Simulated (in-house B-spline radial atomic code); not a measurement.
## The seaborgium ion Sg⁷⁺: [Xe] (4f5/2)5 (4f7/2)8 5d10 (5f5/2)6 (5f7/2)7 6s2 6p6 (10d5/2)1 (an excited or competing configuration)

Computed with a B-spline radial code for spherical atoms: Dirac-Hartree-Fock, average of the jj configuration, Fermi nucleus of rms radius 5.96664 fm.

Z_r = [3n² - l(l+1)]/(2<r>); Z_e = n√(-2ε); the last column is Slater's effective charge. Values are occupation-weighted means over j. An effective charge above Z reflects the relativistic contraction of the inner shells.

```json
{"shell": "1s", "electrons": "2", "ε (eV)": "-166240", "<r> (bohr)": "0.01088", "Z_r": "137.90", "Z_e": "110.54", "Slater": "105.70"}
{"shell": "2s", "electrons": "2", "ε (eV)": "-33237", "<r> (bohr)": "0.04469", "Z_r": "134.25", "Z_e": "98.85", "Slater": "101.85"}
{"shell": "2p", "electrons": "6", "ε (eV)": "-26900", "<r> (bohr)": "0.04349", "Z_r": "114.96", "Z_e": "88.93", "Slater": "101.85"}
{"shell": "3s", "electrons": "2", "ε (eV)": "-8973.1", "<r> (bohr)": "0.1175", "Z_r": "114.90", "Z_e": "77.04", "Slater": "94.75"}
{"shell": "3p", "electrons": "6", "ε (eV)": "-7219.6", "<r> (bohr)": "0.1239", "Z_r": "100.89", "Z_e": "69.11", "Slater": "94.75"}
{"shell": "3d", "electrons": "10", "ε (eV)": "-5646.1", "<r> (bohr)": "0.116", "Z_r": "90.52", "Z_e": "61.11", "Slater": "84.85"}
{"shell": "4s", "electrons": "2", "ε (eV)": "-2629.5", "<r> (bohr)": "0.2522", "Z_r": "95.18", "Z_e": "55.61", "Slater": "78.25"}
{"shell": "4p", "electrons": "6", "ε (eV)": "-2041.5", "<r> (bohr)": "0.2747", "Z_r": "83.74", "Z_e": "49.00", "Slater": "78.25"}
{"shell": "4d", "electrons": "10", "ε (eV)": "-1453.6", "<r> (bohr)": "0.2867", "Z_r": "73.24", "Z_e": "41.34", "Slater": "66.85"}
{"shell": "4f", "electrons": "13", "ε (eV)": "-942.92", "<r> (bohr)": "0.2751", "Z_r": "65.44", "Z_e": "33.30", "Slater": "55.80"}
{"shell": "5s", "electrons": "2", "ε (eV)": "-747.91", "<r> (bohr)": "0.5062", "Z_r": "74.09", "Z_e": "37.07", "Slater": "49.20"}
{"shell": "5p", "electrons": "6", "ε (eV)": "-549.29", "<r> (bohr)": "0.57", "Z_r": "64.03", "Z_e": "31.77", "Slater": "49.20"}
{"shell": "5d", "electrons": "10", "ε (eV)": "-338.88", "<r> (bohr)": "0.654", "Z_r": "52.75", "Z_e": "24.95", "Slater": "35.85"}
{"shell": "6s", "electrons": "2", "ε (eV)": "-213.08", "<r> (bohr)": "1.049", "Z_r": "51.46", "Z_e": "23.74", "Slater": "18.20"}
{"shell": "5f", "electrons": "13", "ε (eV)": "-155.26", "<r> (bohr)": "0.7994", "Z_r": "39.41", "Z_e": "16.89", "Slater": "24.80"}
{"shell": "6p", "electrons": "6", "ε (eV)": "-153.92", "<r> (bohr)": "1.238", "Z_r": "42.80", "Z_e": "20.18", "Slater": "18.20"}
{"shell": "10d", "electrons": "1", "ε (eV)": "-16.038", "<r> (bohr)": "9.877", "Z_r": "14.88", "Z_e": "10.86", "Slater": "8.00"}
```

The least bound orbital is 10d5/2 at -16.04 eV, and it is also the most diffuse (<r> = 9.877 bohr). The part-filled 4f shell lies below the filled 6p shell in orbital energy.

For the 1s electron the small component carries 17.9 % of the norm, the zero-frequency Breit interaction raises the level by 852.7 eV, self-energy by 643.8 eV, and vacuum polarisation lowers it by 203 eV.

Time and hardware: the calculation behind this took 1.7 s on one thread (processor not recorded).
